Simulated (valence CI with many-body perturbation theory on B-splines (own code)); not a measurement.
**Po III: electric-dipole lines**

Calculated by configuration interaction combined with many-body perturbation theory (CI+MBPT): four valence electrons over a frozen Dirac-Fock core [Xe] 4f14 5d10, a basis of 11 s, 11 p, 10 d, 8 f, 5 g, 2 h functions for each j, with the one-electron correlation potential Σ1, the two-electron term Σ2, the three-electron term Σ3, Breit, model QED; selected CI, second order for the rest, scaled by the run's own slope (own B-spline code, finite nucleus).

No measured levels were compared; by estimate levels hold to about 250 cm⁻¹ or 0.2 % of their energy and the worst to 1 %, as in measured heavy ions of charge 2 to 7. Among the levels kept, up to 640 cm⁻¹ of a level comes from second order outside the variational space, and about a tenth of that is noise between levels of different J, which matters for small intervals. The list stops below the first excitations out of the core.

Lines 301 to 350 of 577 in falling wavelength, among levels below 193244 cm⁻¹, chosen from the strongest by gf and those to the six lowest levels. Wavelengths and rates use the calculated energies, so an error of 200 cm⁻¹ moves a line at 3162 Å by 0.63 % and its rate by three times that or more. Electric multipoles are in the length gauge, E1 and E2 with the static RPA response of the core. Weak lines are less certain than strong ones. Lines between different terms over intervals too small for the method are left out, as are lines whose strength nearly cancels. Where a level lies close to another of its J and parity, the split of strength between their lines is uncertain. The highest levels of a list are the least certain.

Levels are named by their leading jj configuration (3d3/2^4 stands for four electrons in 3d with j = 3/2), which in mixed levels can hold well under half, so a name can repeat and another be missing. Letters in brackets count levels of one name in rising energy.

| λ vac (Å) | Upper | Lower | A (s⁻¹) | S (a.u.) with core polarisation | S without |
| --- | --- | --- | --- | --- | --- |
| 3162 | (5f5/2 6s^2 6p3/2) J=4 | (6s^2 6p3/2 6d5/2) J=3 | 1.68e+08 | 2.35e+01 | 2.43e+01 |
| 3153 | (6s^2 6p1/2 6f5/2) J=2 | (6s 6p1/2 6p3/2^2) J=1 [b] | 1.72e+07 | 1.33e+00 | 1.38e+00 |
| 3147 | (6s^2 6p1/2 8d5/2) J=3 | (5f7/2 6s^2 6p1/2) J=4 | 3.58e+06 | 3.86e-01 | 3.53e-01 |
| 3116 | (6s^2 6p3/2 7p1/2) J=2 | (6s 6p1/2 6p3/2^2) J=3 | 2.09e+07 | 1.56e+00 | 1.56e+00 |
| 3112 | (6s^2 6p3/2 7p3/2) J=0 | (6s^2 6p3/2 7s) J=1 | 5.73e+07 | 8.52e-01 | 8.94e-01 |
| 3092 | (5f5/2 6s^2 6p3/2) J=2 | (6s^2 6p3/2 6d3/2) J=1 | 1.01e+08 | 7.34e+00 | 7.56e+00 |
| 3077 | (6s^2 6p3/2 7p1/2) J=1 | (6s 6p1/2 6p3/2^2) J=2 [a] | 1.83e+07 | 7.88e-01 | 7.87e-01 |
| 3075 | (6s^2 6p1/2 8d5/2) J=2 | (5f7/2 6s^2 6p1/2) J=3 | 5.36e+06 | 3.84e-01 | 3.58e-01 |
| 3065 | (6s^2 6p1/2 7d3/2) J=1 | (6s^2 6p1/2 7p1/2) J=0 | 2.42e+08 | 1.03e+01 | 1.05e+01 |
| 3028 | (6s^2 6p1/2 7p1/2) J=1 | (6s 6p1/2^2 6p3/2) J=2 | 7.23e+05 | 2.97e-02 | 2.99e-02 |
| 3023 | (6s^2 6p1/2 6f5/2) J=3 [b] | (6s^2 6p3/2 6d3/2) J=3 | 4.27e+06 | 4.08e-01 | 4.22e-01 |
| 3015 | (6s^2 6p3/2 7d3/2) J=2 | (6s^2 6p3/2 7p1/2) J=2 | 1.65e+08 | 1.12e+01 | 1.13e+01 |
| 3008 | (6s^2 6p3/2 7p1/2) J=2 | (6s 6p1/2 6p3/2^2) J=2 [a] | 1.78e+07 | 1.19e+00 | 1.20e+00 |
| 3007 | (6s^2 6p1/2 6f7/2) J=4 | (6s^2 6p3/2 6d3/2) J=3 | 5.37e+07 | 6.49e+00 | 6.69e+00 |
| 2984 | (5f5/2 6s^2 6p3/2) J=3 | (6s^2 6p3/2 6d3/2) J=3 | 4.68e+07 | 4.30e+00 | 4.45e+00 |
| 2977 | (5f5/2 6s^2 6p3/2) J=1 | (6s^2 6p3/2 6d3/2) J=1 | 8.51e+07 | 3.33e+00 | 3.44e+00 |
| 2969 | (6s^2 6p3/2 7d3/2) J=3 | (6s^2 6p3/2 7p1/2) J=2 | 2.81e+08 | 2.54e+01 | 2.58e+01 |
| 2966 | (5f5/2 6s^2 6p3/2) J=1 | (6s^2 6p3/2 6d3/2) J=0 | 1.21e+08 | 4.68e+00 | 4.84e+00 |
| 2959 | (5f7/2 6s^2 6p3/2) J=4 | (6s^2 6p3/2 6d3/2) J=3 | 1.61e+08 | 1.85e+01 | 1.92e+01 |
| 2949 | (6s^2 6p3/2 7d3/2) J=2 | (6s^2 6p3/2 7p1/2) J=1 | 2.53e+08 | 1.60e+01 | 1.63e+01 |
| 2894 | (6s^2 6p1/2 7d3/2) J=2 | (6s^2 6p1/2 7p1/2) J=1 | 3.75e+08 | 2.24e+01 | 2.27e+01 |
| 2886 | (6s^2 6p3/2 7d3/2) J=1 | (6s^2 6p3/2 7p1/2) J=2 | 7.00e+07 | 2.49e+00 | 2.53e+00 |
| 2864 | (6s^2 6p1/2 8p1/2) J=0 | (6s^2 6p3/2 7s) J=1 | 4.64e+07 | 5.37e-01 | 5.78e-01 |
| 2863 | (6s^2 6p3/2 7d5/2) J=2 | (6s^2 6p3/2 7p1/2) J=2 | 4.21e+07 | 2.44e+00 | 2.48e+00 |
| 2825 | (6s^2 6p3/2 7d3/2) J=1 | (6s^2 6p3/2 7p1/2) J=1 | 1.99e+08 | 6.63e+00 | 6.72e+00 |
| 2820 | (6s^2 6p3/2 7d3/2) J=0 | (6s^2 6p3/2 7p1/2) J=1 | 2.39e+08 | 2.65e+00 | 2.69e+00 |
| 2807 | (6s^2 6p3/2 7d5/2) J=3 | (6s^2 6p3/2 7p1/2) J=2 | 6.04e+07 | 4.62e+00 | 4.67e+00 |
| 2790 | (5f7/2 6s^2 6p3/2) J=3 | (6s^2 6p3/2 6d3/2) J=3 | 1.95e+07 | 1.47e+00 | 1.53e+00 |
| 2783 | (5f5/2 6s^2 6p1/2) J=3 | (6s^2 6p1/2 6d5/2) J=3 | 2.77e+07 | 2.06e+00 | 2.16e+00 |
| 2766 | (6s^2 6p1/2 6f5/2) J=3 [a] | (6s^2 6p3/2 6d5/2) J=2 | 3.78e+07 | 2.76e+00 | 2.90e+00 |
| 2749 | (6s^2 6p3/2 7p3/2) J=3 | (6s 6p1/2 6p3/2^2) J=3 | 2.38e+07 | 1.71e+00 | 1.71e+00 |
| 2734 | (6s^2 6p1/2 7d3/2) J=1 | (6s^2 6p1/2 7p1/2) J=1 | 1.25e+08 | 3.77e+00 | 3.83e+00 |
| 2722 | (5f5/2 6s^2 6p3/2) J=2 | (6s^2 6p3/2 6d3/2) J=3 | 1.15e+07 | 5.72e-01 | 6.19e-01 |
| 2717 | (6s^2 6p1/2 6f5/2) J=3 [b] | (6s^2 6p3/2 6d5/2) J=2 | 7.40e+06 | 5.12e-01 | 5.39e-01 |
| 2699 | (5f7/2 6s^2 6p1/2) J=3 | (6s^2 6p1/2 6d5/2) J=3 | 1.29e+07 | 8.76e-01 | 9.03e-01 |
| 2645 | (5f7/2 6s^2 6p1/2) J=4 | (6s^2 6p1/2 6d5/2) J=3 | 4.72e+08 | 3.88e+01 | 4.09e+01 |
| 2633 | (5f7/2 6s^2 6p3/2) J=2 | (6s 6p1/2 6p3/2^2) J=1 [b] | 9.37e+07 | 4.22e+00 | 4.47e+00 |
| 2624 | (6s 6p3/2^3) J=2 | (6s^2 6p1/2 7p1/2) J=1 | 2.31e+07 | 1.03e+00 | 1.05e+00 |
| 2607 | (6s^2 6p3/2 7d3/2) J=3 | (5f5/2 6s^2 6p1/2) J=2 | 9.31e+06 | 5.70e-01 | 5.78e-01 |
| 2604 | (6s^2 6p3/2 7p3/2) J=2 | (6s 6p1/2 6p3/2^2) J=3 | 2.48e+07 | 1.08e+00 | 1.06e+00 |
| 2578 | (5f5/2 6s^2 6p3/2) J=4 | (6s^2 6p3/2 6d3/2) J=3 | 9.97e+07 | 7.59e+00 | 8.00e+00 |
| 2576 | (5f7/2 6s^2 6p3/2) J=4 | (6s^2 6p3/2 6d5/2) J=4 | 9.69e+07 | 7.36e+00 | 7.72e+00 |
| 2552 | (5f7/2 6s^2 6p3/2) J=5 | (6s^2 6p3/2 6d5/2) J=4 | 5.49e+08 | 4.95e+01 | 5.22e+01 |
| 2527 | (5f7/2 6s^2 6p3/2) J=3 | (6s^2 6p3/2 6d5/2) J=2 | 2.92e+08 | 1.63e+01 | 1.72e+01 |
| 2520 | (6s^2 6p3/2 7d5/2) J=4 | (5f7/2 6s^2 6p1/2) J=3 | 8.79e+06 | 6.24e-01 | 6.35e-01 |
| 2488 | (6s^2 6p1/2 7p3/2) J=1 | (6s 6p1/2^2 6p3/2) J=2 | 2.50e+07 | 5.71e-01 | 5.67e-01 |
| 2473 | (5f7/2 6s^2 6p1/2) J=3 | (6s^2 6p1/2 6d5/2) J=2 | 3.53e+08 | 1.85e+01 | 1.96e+01 |
| 2471 | (5f5/2 6s^2 6p3/2) J=2 | (6s^2 6p3/2 6d5/2) J=2 | 7.95e+07 | 2.96e+00 | 3.15e+00 |
| 2471 | (6s^2 6p1/2 7p3/2) J=2 | (6s 6p1/2^2 6p3/2) J=2 | 2.11e+06 | 7.85e-02 | 7.69e-02 |
| 2460 | (6s^2 6p3/2 7p3/2) J=2 | (6s^2 6p1/2 6d3/2) J=1 | 1.16e+07 | 4.28e-01 | 4.36e-01 |

Timing: the run behind this took 6 min of wall time on one thread of Intel Xeon at 2.3 GHz. The host was shared with other jobs, which can slow a run.
